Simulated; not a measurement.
H2Al2Br4, singlet, at a GFN2-xTB geometry (such geometries of metal compounds can be far from the true shape). Base run: B3LYP/3-21G run with an electronic-structure code.

The input:
Input:
```yaml
crystal:
  periodic: [false, false, false]
  atoms:
    - {symbol: Al, position_ang: [1.33883180, -0.00324852, 0.00512082]}
    - {symbol: Al, position_ang: [-1.33883180, 0.00324852, -0.00512082]}
    - {symbol: H, position_ang: [0.00289370, 1.18758897, -0.00317581]}
    - {symbol: Br, position_ang: [2.18407059, 0.00019421, 2.06268283]}
    - {symbol: Br, position_ang: [2.19975858, -0.01083108, -2.04591538]}
    - {symbol: H, position_ang: [-0.00289370, -1.18758897, 0.00317581]}
    - {symbol: Br, position_ang: [-2.19975858, 0.01083108, 2.04591538]}
    - {symbol: Br, position_ang: [-2.18407059, -0.00019421, -2.06268283]}
basis:
  gaussian:
    orbitals: 3-21G.json
hamiltonian:
  xc: b3lyp
```
The basis file holds 3-21G in the JSON format of the Basis Set Exchange.

Each row names what was changed in the base input (with any setting that the change needs).

```tsv
change	ΔE vs base (mEh)
base	0.000
accuracy = high	-0.009
lower_state_search = full	0.000
point_charge = charge:0.5 position_ang:-2.3372, 5.2929, -1.6037	1.070
lower_state_search = light	0.000
point_charge = charge:1.0 position_ang:4.4854, -3.398, -2.0939	-2.747
final_grid = 6, 12, 29	0.014
fitting.mean_field = def2-universal-JKFIT	0.092
final_grid = 4, 8, 17	0.397
nuclear_model = gaussian	40.420
forces = on	0.000
```
